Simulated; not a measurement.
All-electron atom: Mt in [Rn] 5f14 6d7 7s2 (a chosen configuration; the ground configuration is not known). Calculated with a radial shooting solver on a logarithmic mesh with Libxc functionals: scalar-relativistic Kohn-Sham, r2SCAN, spin-unpolarised, spherical densities, finite nucleus; meta-GGA in the generalised Kohn-Sham scheme; Fermi nuclear charge, rms radius 6.02 fm (estimated from 0.836 A^(1/3) + 0.57 fm); hard spherical wall at 3.5 bohr.

Normalised radial functions P(r) = r R(r), r in bohr:

| r | 7p |
|---|---|
| 0.0005318 | 0.0012 |
| 0.0007036 | 0.0019 |
| 0.0009385 | 0.0029 |
| 0.001242 | 0.0045 |
| 0.001656 | 0.0069 |
| 0.002191 | 0.0105 |
| 0.002899 | 0.0158 |
| 0.003867 | 0.0239 |
| 0.005117 | 0.0352 |
| 0.006824 | 0.0514 |
| 0.00903 | 0.0718 |
| 0.01204 | 0.0968 |
| 0.01594 | 0.1208 |
| 0.02125 | 0.1358 |
| 0.02812 | 0.1262 |
| 0.03751 | 0.0747 |
| 0.04963 | -0.0205 |
| 0.06619 | -0.1337 |
| 0.08758 | -0.1836 |
| 0.1159 | -0.0953 |
| 0.1545 | 0.1176 |
| 0.2045 | 0.2518 |
| 0.2727 | 0.0991 |
| 0.3609 | -0.2352 |
| 0.4813 | -0.3372 |
| 0.6368 | 0.0196 |
| 0.8494 | 0.4832 |
| 1.124 | 0.4966 |
| 1.499 | -0.0443 |
| 1.983 | -0.7054 |
| 2.645 | -0.8504 |
| 3.5 | 0.0000 |

7p (empty): eigenvalue 23.697 eV, 5 radial nodes at r = 0.0471, 0.133, 0.297, 0.630, 1.47 bohr, <r> = 2.19 bohr, 90 % of the charge inside 2.90 bohr.

Timing: the calculation behind this took 0.22 s on one thread (processor not recorded).
